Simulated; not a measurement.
Values are calculated unless marked as measured or tabulated.
How relativity changes the ionisation of the rutherfordium ion Rf+ ([Rn] 5f14 6d1 7s2) to Rf2+ ([Rn] 5f14 7s2). Spin-unpolarised spherical Kohn-Sham, PBEsol, point nucleus unless stated (finite: rms radius 5.9532 fm), a radial shooting solver on a logarithmic mesh with Libxc functionals. A level marked "c x" has the speed of light scaled by that factor and shares open shells by 2j + 1; other Dirac levels either fill j = l - 1/2 first or share by 2j + 1.

[
 {"level": "non-rel.", "E(Rf+) (hartree)": "-34335.3505", "E(Rf2+) (hartree)": "-34334.7329", "IE (eV)": "16.805", "HOMO": "7s", "<r> HOMO (bohr)": "3.610"},
 {"level": "scalar-rel.", "E(Rf+) (hartree)": "-38515.7788", "E(Rf2+) (hartree)": "-38515.2735", "IE (eV)": "13.749", "HOMO": "6d", "<r> HOMO (bohr)": "2.442"},
 {"level": "scalar-rel., finite nucleus", "E(Rf+) (hartree)": "-38451.9631", "E(Rf2+) (hartree)": "-38451.4568", "IE (eV)": "13.778", "HOMO": "6d", "<r> HOMO (bohr)": "2.440"},
 {"level": "Dirac, 2j+1 shares", "E(Rf+) (hartree)": "-38769.7638", "E(Rf2+) (hartree)": "-38769.2581", "IE (eV)": "13.761", "HOMO": "6d5/2", "<r> HOMO (bohr)": "2.521"},
 {"level": "Dirac, low j first", "E(Rf+) (hartree)": "-38769.7882", "E(Rf2+) (hartree)": "-38769.2581", "IE (eV)": "14.427", "HOMO": "6d3/2", "<r> HOMO (bohr)": "2.358"},
 {"level": "Dirac, 2j+1 shares, finite nucleus", "E(Rf+) (hartree)": "-38703.8860", "E(Rf2+) (hartree)": "-38703.3792", "IE (eV)": "13.791", "HOMO": "6d5/2", "<r> HOMO (bohr)": "2.519"},
 {"level": "Dirac, c x 1.25", "E(Rf+) (hartree)": "-36769.9569", "E(Rf2+) (hartree)": "-36769.4085", "IE (eV)": "14.923", "HOMO": "6d5/2", "<r> HOMO (bohr)": "2.410"},
 {"level": "Dirac, c x 1.5", "E(Rf+) (hartree)": "-35914.8354", "E(Rf2+) (hartree)": "-35914.2651", "IE (eV)": "15.519", "HOMO": "6d5/2", "<r> HOMO (bohr)": "2.357"},
 {"level": "Dirac, c x 2", "E(Rf+) (hartree)": "-35171.7772", "E(Rf2+) (hartree)": "-35171.1858", "IE (eV)": "16.092", "HOMO": "7s1/2", "<r> HOMO (bohr)": "3.490"}
]

NIST Atomic Spectra Database: 14.35 eV (theoretical). The relativistic part of the total energy of Rf+ is -4369 hartree (Dirac, 2j+1 shares, finite nucleus), 13 % of the non-relativistic value. Spin polarisation and multiplet splitting of open shells are left out at every level.

Beside tabulated values, note that relativity, absent from the non-relativistic runs, is large for the heavy elements, and spin-unpolarised runs miss the spin-polarisation part of the exchange energy of open shells, and scalar-relativistic runs lack spin-orbit coupling.

Run times: 18 timed runs behind this took 0.11 to 0.22 s of wall time each (median 0.18 s), on one thread (processor not recorded).
